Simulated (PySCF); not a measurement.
# MP2, SCS-MP2 and SOS-MP2 from spin components

System: trimethyl amine (C$_{3}$H$_{9}$N), singlet, geometry from GFN2-xTB. Level: MP2/6-31G* run with PySCF. Sums are taken with unrounded values, so a last digit can differ.

The PySCF input:
```python
from pyscf import gto, scf, mp

mol = gto.Mole()
mol.atom = '''
    N    -0.002618    0.000139    0.374017
    C    -0.001522    1.379708   -0.063000
    C     1.196270   -0.688189   -0.053850
    C    -1.193436   -0.691589   -0.070576
    H     0.006020    1.479589   -1.160829
    H     0.879371    1.880142    0.336681
    H    -0.889343    1.877626    0.324302
    H     1.290874   -0.738616   -1.151014
    H     1.184940   -1.703467    0.340147
    H     2.067122   -0.170420    0.345754
    H    -1.272530   -0.742262   -1.168955
    H    -2.071266   -0.176308    0.316790
    H    -1.184734   -1.706838    0.323562
'''
mol.basis = '6-31g*'
mol.charge = 0
mol.spin = 0
mol.verbose = 4
mol.build()

mf = scf.RHF(mol)
mf.kernel()

pt = mp.MP2(mf, frozen=4)
pt.kernel()
print('E(MP2) = %.10f' % pt.e_tot)
mf.analyze()
```

It gave an SCF energy of -173.267927 Eh, a same-spin correlation energy of -0.131442 Eh and an opposite-spin one of -0.422491 Eh.

Q: Work out the MP2, SCS-MP2 (6/5 and 1/3) and SOS-MP2 (1.3 and 0) correlation and total energies.

A: MP2: -0.422491 + (-0.131442) = -0.553933 Eh, total -173.821859 Eh, as the program printed. SCS-MP2: 1.2 × (-0.422491) + (-0.131442)/3 = -0.550803 Eh, total -173.818730 Eh. SOS-MP2: 1.3 × (-0.422491) = -0.549238 Eh, total -173.817165 Eh. Opposite spins carry 76 % of the MP2 correlation; same-spin pairs are already kept apart by exchange.
